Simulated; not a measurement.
Reactions of C₂H₈Se₂Si (`C[Se][SiH2][Se]C`).

Computed with an electronic-structure code on PBE0-D4/def2-TZVP structures; ΔE is electronic, products minus reactants. CCSD(T)/CBS adds triple-zeta CCSD(T) − MP2 to the extrapolated MP2 energy (def2 sets, frozen cores). This one scheme is used for every species, atoms too. Functionals use def2-TZVPP. No spin–orbit coupling; open shells (•) take unrestricted orbitals. Spin–orbit coupling would lower the free atoms: a little for C, Si; clearly for Se. For As, Ge, Se outer-core shells are correlated without core-valence functions, so the limit isn't a true one: a few kJ/mol of doubt a bond, and 10 to 20 or more in all where bonds break to atoms. Scalar relativity is left out up to krypton. Each species was taken in one conformer, which may not be the lowest.

```tsv
reaction	ωB97X-V (kJ/mol)	MP2/CBS(def2) (kJ/mol)	r2SCAN-D4 (kJ/mol)
`C[Se][SiH2][Se]C` + CH₄ → `C[SiH2][Se]C` + `C[SeH]`	67	80	73
`C[Se][SiH2][Se]C` + HCl → `C[Se][SiH2]Cl` + `C[SeH]`	-37	-28	-34
`C[Se][SiH2][Se]C` + H₂O → `C[Se][SiH2]O` + `C[SeH]`	-29	-12	-24
`C[Se][SiH2][Se]C` + GeH₄ → `C[Se][GeH3]` + `C[Se][SiH3]`	11	17	14
`C[Se][SiH2][Se]C` + `[OH][Al]([F])[Cl]` → `C[Se][SiH2]O` + `C[Se][Al]([F])[Cl]`	-7	-1	-5
`C[Se][SiH2][Se]C` → `C[Si](C)([SeH])[SeH]`	-111	-114	-116
`C[Se][SiH2][Se]C` + `[AsH3]` → `C[Se][AsH2]` + `C[Se][SiH3]`	32	38	34
`C[Se][SiH2][Se]C` → 2 C• + 8 H• + 2 Se• + Si•	4373	4402	4371
`C[Se][SiH2][Se]C` + `C=NC` → `C/N=C\[Se]C` + `C[Se][SiH3]`	78	82	70
`C[Se][SiH2][Se]C` + PH₃ → `C[Se]P` + `C[Se][SiH3]`	46	52	46
```

Give the CCSD(T)/CBS values in the same order. (An estimate is asked.)

Computed: 73, -30, -18, 14, -4, -112, 36, 4374, 82, 49 kJ/mol.

Largest T1 diagnostic: 0.013, for PH₃.

Wall times of runs on species here (2 to 13 atoms): PBE0-D4/def2-TZVPP single point (20 runs), 0.2 to 7 s each on 2 to 4 threads, plus one NVIDIA H100 GPU for 2 of the runs; PBE0-D4/def2-TZVP vibrational analysis (16 runs), 0.8 s to 4 min each on 2 to 4 threads. They ran on various AMD EPYC, Arm Neoverse and Intel Xeon processors (where recorded). Some hosts and some GPUs were shared with other jobs. The program was a development build.
